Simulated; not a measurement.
FH$_{3}$O$_{2}$SeSi (`O[Si](O)(F)[SeH]`). The species carries charge 0 and has multiplicity 1.

Z-matrix (Å, degrees):
```
Si
O 1 1.619
F 1 1.590 2 111.2
O 1 1.628 2 106.4 3 -118.8
Se 1 2.258 2 109.1 3 116.9
H 2 0.960 1 116.9 3 101.1
H 4 0.958 1 118.4 2 -169.1
H 5 1.468 1 91.3 2 -135.5
```

(1) What are the harmonic wavenumbers in cm⁻¹ at PBE0-D4/def2-TZVP (finite differences of forces, unscaled)? (Best estimate.)

(2) Is this a minimum?

(3) Give the ideal-gas thermochemistry at 298.15 K and 1 bar (rigid rotor, harmonic oscillator; point group C1, symmetry number 1).

Results:

(1) The calculation gave: 69, 111, 180, 245, 249, 271, 328, 333, 470, 668, 799, 825, 863, 965, 1004, 2453, 3910, 3929.

(2) Yes, all 18 modes are real.

(3) Zero-point energy 105.7 kJ/mol; H(298) − E = 128.7 kJ/mol; entropy 369.9 J/(mol·K), of which translation 172.2, rotation 117.3, vibration 80.4; G(298) − E = 18.4 kJ/mol. Modes under 100 cm⁻¹ are hindered rotations or soft bends, so the harmonic entropy is rough.

Wall times of runs on this molecule (8 atoms): PBE0-D4/def2-TZVP relaxation, 92 s; PBE0-D4/def2-TZVP vibrational analysis, 2.4 min. They ran on 4 threads of Arm Neoverse V1. The hosts were shared with other jobs. The program was a development build.
